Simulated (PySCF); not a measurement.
This PySCF input asks for the NMR shieldings of `InChI=1S/CH9AsS2Si2/c1-6(2)4-5-3/h3,6H,2,5H2,1H3/t6-/m0/s1`; the geometry comes from GFN2-xTB.

```python
import basis_set_exchange as bse
import numpy as np
from pyscf import gto, dft
from pyscf.prop import nmr

atoms = """
C     2.610133   -0.469055   -0.062206
Si    0.797694   -0.020259    0.284170
As    0.366578    2.190442   -0.353749
S    -0.329593   -1.462560   -0.936964
Si   -2.290141   -0.643749   -0.963766
S    -2.966100   -0.151344    1.023282
H     2.814890   -1.514447    0.144374
H     2.860385   -0.285447   -1.104800
H     3.271119    0.135648    0.552650
H     0.448909   -0.412241    1.660311
H    -0.772200    2.315121    0.608966
H     1.303847    2.682187    0.708181
H    -2.330034    0.642475   -1.643278
H    -3.129945   -1.685454   -1.519348
H    -2.659955   -1.313329    1.580266
"""
names = dict.fromkeys(["C", "Si", "As", "S", "H"], "pcSseg-1")
basis = {el: gto.basis.parse(bse.get_basis(n, elements=[el], fmt="nwchem")) for el, n in names.items()}
mol = gto.M(atom=atoms, basis=basis, charge=0, verbose=0)
mf = dft.RKS(mol, xc="PBE0")
mf.grids.level = 2
mf.grids.alignment = dft.numint.BLKSIZE   # the property module wants whole blocks of grid points
mf.conv_tol = 1e-9
mf.kernel()

calc = nmr.RKS(mf)   # GIAO
C = mf.mo_coeff
Co = C[:, mf.mo_occ > 0]
resp = mf.gen_response(singlet=True, hermi=2)
def vind(x):   # induced exchange potential for any number of trial vectors
    d = np.einsum("pi,xij,qj->xpq", C, 2 * x.reshape(-1, C.shape[1], Co.shape[1]), Co, optimize=True)
    return np.einsum("xpq,pi,qj->xij", resp(d - d.transpose(0, 2, 1)), C, Co, optimize=True).ravel()
mo1, _ = nmr.rhf.solve_mo1(calc, with_cphf=vind)
sigma = calc.kernel(mo1)
for i, s in enumerate(sigma):   # ppm
    w = np.linalg.eigvalsh((s + s.T) / 2)
    print("%2d %-2s iso %8.1f  s11 %8.1f  s22 %8.1f  s33 %8.1f" % (i, mol.atom_pure_symbol(i), w.mean(), *w))
```

Q: What does it print?

A: 
```
 0 C  iso    184.5  s11    175.5  s22    184.0  s33    193.9
 1 Si iso    340.8  s11    295.9  s22    353.6  s33    372.8
 2 As iso   1980.5  s11   1873.6  s22   2005.4  s33   2062.5
 3 S  iso    710.9  s11    640.4  s22    738.6  s33    753.8
 4 Si iso    369.1  s11    296.3  s22    396.2  s33    415.0
 5 S  iso    703.6  s11    588.3  s22    686.6  s33    835.8
 6 H  iso     30.9  s11     25.5  s22     28.5  s33     38.7
 7 H  iso     31.0  s11     26.8  s22     29.2  s33     37.0
 8 H  iso     31.3  s11     25.9  s22     29.0  s33     39.0
 9 H  iso     25.7  s11     22.2  s22     24.5  s33     30.5
10 H  iso     29.1  s11     20.1  s22     25.8  s33     41.4
11 H  iso     30.0  s11     22.4  s22     24.6  s33     43.1
12 H  iso     26.4  s11     22.7  s22     25.6  s33     31.1
13 H  iso     26.1  s11     20.7  s22     24.4  s33     33.3
14 H  iso     31.3  s11     24.1  s22     28.0  s33     41.7
```

These numbers come from an equivalent density-fitted implementation of the same equations, which agrees with the script to about 0.01 ppm for H and up to a few tenths of a ppm for heavy atoms, so last digits may differ.

Relativistic effects, spin–orbit coupling among them, are left out; they matter for As and for the light atoms bonded to it.

Size and cost of the density-fitted run: 199 basis functions, 42 s wall time on 1 thread of an Arm Neoverse V2, shared host; peak memory 0.89 GiB.
